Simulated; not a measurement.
Pulling on the C2–H6 bond in CH6Sn (SMILES [CH3][SnH3]) (multiplicity 1 held, fragments rigid). Energies count from the point at 1.089 Å.
Geometry at that point (charge 0, multiplicity 1):
```json
[
 {"atom": "Sn", "x (Å)": "-0.3009", "y (Å)": "0.0325", "z (Å)": "-0.0063"},
 {"atom": "C", "x (Å)": "1.8445", "y (Å)": "-0.1990", "z (Å)": "0.0387"},
 {"atom": "H", "x (Å)": "-0.9763", "y (Å)": "-0.9758", "z (Å)": "-1.2170"},
 {"atom": "H", "x (Å)": "-0.7100", "y (Å)": "1.6612", "z (Å)": "-0.3500"},
 {"atom": "H", "x (Å)": "-0.9713", "y (Å)": "-0.3988", "z (Å)": "1.5112"},
 {"atom": "H", "x (Å)": "2.0994", "y (Å)": "-1.2346", "z (Å)": "0.2573"},
 {"atom": "H", "x (Å)": "2.2688", "y (Å)": "0.4430", "z (Å)": "0.8088"},
 {"atom": "H", "x (Å)": "2.2656", "y (Å)": "0.0760", "z (Å)": "-0.9269"}
]
```

R- and RO- levels are restricted; in cc, def2 and unpolarised 6-31G sets they are followed outwards from rest. Active spaces are followed from a long bond inwards. Levels need not reach the same state.

Cores are frozen in the correlated methods. Filled d and f shells under p-block atoms count as core.

Programs: an electronic-structure code with Gaussian orbitals. Each number belongs to the level named beside it. In def2 rows elements past Kr take small-core potentials, without spin–orbit coupling.

R-PBE/def2-TZVPP gives 583.3 kJ/mol for the energy at R = 3.484 Å.

Question: Where do these levels fall relative to PBE: R-r2SCAN/def2-TZVPP, R-wB97X-V/def2-TZVPP, R-MP2/def2-TZVPP, R-CCSD(T)/def2-TZVPP, SC-NEVPT2 on CASSCF(2,2)/def2-TZVPP, FIC-MRCISD+Q on CASSCF(2,2)/def2-TZVPP.

Answer: R-r2SCAN/def2-TZVPP 34.7; R-wB97X-V/def2-TZVPP 133.5; R-MP2/def2-TZVPP 58.6; R-CCSD(T)/def2-TZVPP -158.4; SC-NEVPT2 on CASSCF(2,2)/def2-TZVPP -109.9; FIC-MRCISD+Q on CASSCF(2,2)/def2-TZVPP -105.9 kJ/mol. 3 of 6 lie above PBE; the widest gap is to R-CCSD(T)/def2-TZVPP. With the bond stretched this far, restricted CCSD(T) breaks down and falls well below both multireference levels: its value is a failure of the method, not the bond's true energy.

Doubts at one or more of the structures used: a restricted determinant that unrestricted orbitals would lower (R-PBE/def2-TZVPP, R-r2SCAN/def2-TZVPP, R-wB97X-V/def2-TZVPP, R-MP2/def2-TZVPP, R-CCSD(T)/def2-TZVPP); other coupled-cluster roots lie near (R-CCSD(T)/def2-TZVPP); T1 above 0.05 (R-CCSD(T)/def2-TZVPP).
